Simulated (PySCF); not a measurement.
C₂H₆Al₂F₄, singlet, geometry from GFN2-xTB (such geometries of metal compounds can be far from the true shape); DF-BLYP/6-311G** (PySCF).

Input for PySCF:
```python
from pyscf import gto, scf, dft

mol = gto.M(
    atom='''
Al    1.25537555   -0.04520550    0.01841484
Al   -1.25542875    0.04521618    0.01430249
C    -0.08384632    1.75854606   -0.19075182
H     0.88234424    2.03687963    0.27891306
H    -0.80184652    2.46316570    0.25456678
H    -0.00085581    2.03168938   -1.24984540
F     1.95803689    0.04930675    1.50313152
F     2.19298523    0.17648401   -1.31401683
C     0.08446437   -1.75867018   -0.18932952
H    -0.88324881   -2.03669797    0.27737232
H     0.80101176   -2.46299805    0.25878191
H     0.00491839   -2.03250526   -1.24850878
F    -1.96291507   -0.04832707    1.49678753
F    -2.18870037   -0.17734453   -1.32102635
''',
    basis='6-311g**',
    verbose=4,
)

mf = dft.RKS(mol)
mf.xc = 'blyp'
mf = mf.density_fit(auxbasis='def2-universal-jkfit')
mf.kernel()
```

Task: What does PySCF print? Leave out banner, timings and long lists.

Result: 
```
PySCF version 2.14.0

[INPUT] verbose = 4
[INPUT] num. atoms = 14
[INPUT] num. electrons = 80
[INPUT] charge = 0
[INPUT] spin (= nelec alpha-beta = 2S) = 0
[INPUT] symmetry False subgroup None
[INPUT] Mole.unit = angstrom
[INPUT] Symbol           X                Y                Z      unit          X                Y                Z       unit  Magmom
[...]
nuclear repulsion = 568.377525704773
number of shells = 96
number of NR pGTOs = 324
number of NR cGTOs = 196
basis = 6-311g**
ecp = {}

******** <class 'pyscf.df.df_jk.DFRKS'> ********
method = DFRKS
initial guess = minao
damping factor = 0
level_shift factor = 0
DIIS = <class 'pyscf.scf.diis.CDIIS'>
diis_start_cycle = 1
diis_space = 8
diis_damp = 0
SCF conv_tol = 1e-09
SCF conv_tol_grad = None
SCF max_cycles = 50
direct_scf = False
XC library pyscf.dft.libxc version 7.1.2
    S. Lehtola, C. Steigemann, M. J. T. Oliveira, and M. A. L. Marques,  SoftwareX 7, 1–5 (2018)
XC functionals = blyp
    A. D. Becke,  Phys. Rev. A 38, 3098 (1988)
    C. Lee, W. Yang, and R. G. Parr,  Phys. Rev. B 37, 785 (1988)
    B. Miehlich, A. Savin, H. Stoll, and H. Preuss,  Chem. Phys. Lett. 157, 200 (1989)
radial grids:
    Treutler-Ahlrichs [JCP 102, 346 (1995); DOI:10.1063/1.469408] (M4) radial grids

becke partition: Becke, JCP 88, 2547 (1988); DOI:10.1063/1.454033
pruning grids: <function nwchem_prune>
grids dens level: 3
symmetrized grids: False
atomic radii adjust function: <function treutler_atomic_radii_adjust>
small_rho_cutoff = 0
Set gradient conv threshold to 3.16228e-05
Initial guess from minao.
tot grids = 182496
init E= -964.660192106866
[...]
cycle= 1 E= -964.088039047122  delta_E= 0.572  |g|= 1.49  |ddm|= 3.07
[...]
cycle= 2 E= -962.59250658243  delta_E=  1.5  |g|= 3.42  |ddm|= 3.72
[...]
cycle= 3 E= -964.427746972624  delta_E= -1.84  |g|= 0.331  |ddm|=  2.9
[...]
cycle= 4 E= -964.451311710423  delta_E= -0.0236  |g|= 0.131  |ddm|= 0.31
[...]
cycle= 5 E= -964.455212857248  delta_E= -0.0039  |g|= 0.0176  |ddm|= 0.0737
[...]
cycle= 6 E= -964.455269961205  delta_E= -5.71e-05  |g|= 0.00604  |ddm|= 0.0169
[...]
cycle= 7 E= -964.45527626964  delta_E= -6.31e-06  |g|= 0.0022  |ddm|= 0.00474
[...]
cycle= 8 E= -964.455276955507  delta_E= -6.86e-07  |g|= 0.000555  |ddm|= 0.00177
[...]
cycle= 9 E= -964.455277012519  delta_E= -5.7e-08  |g|= 4.17e-05  |ddm|= 0.000394
[...]
cycle= 10 E= -964.455277012792  delta_E= -2.72e-10  |g|= 8.66e-06  |ddm|= 3.19e-05
[...]
Extra cycle  E= -964.455277012784  delta_E= 8.19e-12  |g|= 1.1e-05  |ddm|= 1.32e-05
converged SCF energy = -964.455277012784
```
